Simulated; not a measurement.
Problem. Coulomb parameter of the 5d shell of the hafnium ion Hf+ in the model configuration [Xe] 4f14 5d2 6s1, as a second difference U = [E(n + 1) + E(n - 1) - 2 E(n)] / (1)^2 with all orbitals relaxed. "Bare": the charge of the atom changes with n. "Screened": the 6s shell takes up the change at fixed total charge, which measures U(5d,5d) + U(6s,6s) - 2 U(5d,6s). Method: scalar-relativistic Kohn-Sham, SCAN, spin-unpolarised, spherical densities, finite nucleus; meta-GGA in the generalised Kohn-Sham scheme; Fermi nuclear charge, rms radius 5.347 fm; computed with a radial shooting solver on a logarithmic mesh with Libxc functionals. Estimate both.

Solution. U(bare) = 8.347 eV, U(screened by 6s) = 0.286 eV, against the Slater integral F0(5d,5d) = 10.958 eV with frozen orbitals.

Time and hardware: 5 timed runs behind this needed 0.19 to 0.3 s of wall time each (median 0.2 s), on one thread (processor not recorded).
